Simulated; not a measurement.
Geometry optimisation, RKS PBE/def2-SVP.

The input (input.yaml):

```yaml
crystal:
  periodic: [false, false, false]
  atoms:
    - { symbol: W, position_ang: [0.0, 0.0, 0.0] }
    - { symbol: F, position_ang: [0.0, 0.0, 1.85] }
    - { symbol: Cl, position_ang: [2.39, 0.0, 0.0] }
    - { symbol: O, position_ang: [0.0, 1.94, 0.0] }
    - { symbol: H, position_ang: [-0.6343, 2.2771, -0.71] }
    - { symbol: O, position_ang: [-1.94, 0.0, 0.0] }
    - { symbol: H, position_ang: [-2.2771, -0.1263, 0.9437] }
    - { symbol: Cl, position_ang: [0.0, -2.39, 0.0] }
    - { symbol: H, position_ang: [0.0, 0.0, -1.72] }
basis:
  gaussian: { orbitals: def2-SVP }
hamiltonian:
  xc: pbe
relax:
  f_tol: 0.02
  max_steps: 40
output:
  orbitals: {}
```

Run as:

```bash
$ dft run input.yaml --threads 4 --pin off --max-ram 5120MiB --backend cpu --events-out ev --progress --plain --runs-dir out
```

**Question.** Where does it end, and by what steps?

**Answer.** It did not converge within its limit. After 39 steps the energy has fallen by 1.245 eV; Cl8 moved furthest, 2.01 Å.

```
step  energy less start (eV)  largest force component (eV/Å)  accepted
   0                  0.0000                           2.534       yes
   2                 -0.6647                           1.059       yes
   4                 -0.8545                           0.835       yes
   6                 -0.9377                           0.783       yes
   8                 -1.0219                           0.289       yes
  10                 -1.0507                           0.112       yes
  12                 -1.0617                           0.126       yes
  14                 -1.0802                           0.146       yes
  16                 -1.0971                           0.306       yes
  18                 -1.1108                           0.287       yes
  20                 -1.1498                           0.554       yes
  22                 -1.1803                           0.412       yes
  24                 -1.1923                           0.178       yes
  26                 -1.2042                           0.347       yes
  28                 -1.2160                           0.244       yes
  30                 -1.2271                           0.099       yes
  32                 -1.2330                           0.237       yes
  34                 -1.2401                           0.098       yes
  36                 -1.2431                           0.101       yes
  38                 -1.2446                           0.049       yes
  39                 -1.2448                           0.023       yes
```

```xyz
9
Properties=species:S:1:pos:R:3
W 0.004 -0.061 0.050
F -0.652 -1.061 1.519
Cl 1.956 0.161 1.338
O 0.129 1.331 -1.192
H -0.434 2.133 -1.186
O -1.472 1.070 0.588
H -2.007 0.675 1.309
Cl 1.189 -1.498 -1.357
H -1.175 -1.049 -0.705
```

The run took 75 s on 4 threads of Arm Neoverse V1, on a shared host, peak memory 0.2 GiB.
